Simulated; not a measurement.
Reactions of B2H4O (`BBO`).

Isolated molecules relaxed with PBE0-D4/def2-TZVP; ΔE leaves out vibrations. CBS: MP2 limit from def2 TZ/QZ plus the TZ coupled-cluster correction, frozen cores. This one scheme is used for every species. Functionals use def2-TZVPP. B3LYP here is the variant with VWN-RPA as its local correlation; programs differ in this. For Ge, Se outer-core shells are correlated without core-valence functions, which leaves a few kJ/mol of doubt a bond. Scalar relativity is left out up to krypton. One conformer a species, not always the lowest. Close contacts that the SMILES don't draw, and that count in the energies: S···B 2.14 Å in `BCSBO`.

```json
{"reaction": "`BBO` + `N=CO` → `BBC(=N)O` + H₂O", "CCSD(T)/CBS(def2) (kcal/mol)": "31.9"}
{"reaction": "`BBO` + `FB[SiH3]` → `OBB(F)[SiH3]` + BH₃", "CCSD(T)/CBS(def2) (kcal/mol)": "?"}
{"reaction": "`BBO` + H₂ → `BO` + BH₃", "CCSD(T)/CBS(def2) (kcal/mol)": "?"}
{"reaction": "`BBO` + `Cl[SiH2][SeH]` → `B[Se][SiH2]Cl` + `BO`", "CCSD(T)/CBS(def2) (kcal/mol)": "-28.4"}
{"reaction": "`BBO` + `O[SiH2][SiH3]` → `OBO[SiH2][SiH3]` + BH₃", "CCSD(T)/CBS(def2) (kcal/mol)": "-38.7"}
{"reaction": "`BBO` + `O=[C](O)[GeH3]` → `BO[C](=O)[GeH3]` + `BO`", "CCSD(T)/CBS(def2) (kcal/mol)": "-31.9"}
{"reaction": "`BBO` + `BC=C` → `BBC=C` + `BO`", "CCSD(T)/CBS(def2) (kcal/mol)": "-3.7"}
{"reaction": "`BBO` + `N=CO` → `BN=CO` + `BO`", "CCSD(T)/CBS(def2) (kcal/mol)": "-30.8"}
{"reaction": "`BBO` + HCl → `BBCl` + H₂O", "CCSD(T)/CBS(def2) (kcal/mol)": "7.3"}
{"reaction": "`BBO` + `BCS` → `BCSBO` + BH₃", "CCSD(T)/CBS(def2) (kcal/mol)": "?"}
```

Q: Fill in the missing values. (Best estimate.)

A: The calculation gave: `BBO` + `FB[SiH3]` → `OBB(F)[SiH3]` + BH₃: +2.9 kcal/mol; `BBO` + H₂ → `BO` + BH₃: -9.2 kcal/mol; `BBO` + `BCS` → `BCSBO` + BH₃: -30.1 kcal/mol.

Largest T1 diagnostic: 0.015, for `BN=CO`.

Wall times of runs on species here (2 to 12 atoms): PBE0-D4/def2-TZVPP single point (22 runs), 0.05 to 3.5 s each on 2 to 4 threads; PBE0-D4/def2-TZVP relaxation (22 runs), 0.15 s to 2.2 min each on 2 to 4 threads; CCSD(T)/def2-TZVPP single point (22 runs), 0.1 s to 3.9 min each on 2 to 4 threads, plus one NVIDIA H100 GPU for one of the runs; PBE0-D4/def2-TZVP vibrational analysis (19 runs), 0.15 s to 2.8 min each on 2 to 4 threads. They ran on various AMD EPYC, Arm Neoverse and Intel Xeon processors (where recorded). Some hosts and some GPUs were shared, so the times are rough. The program was a development build.
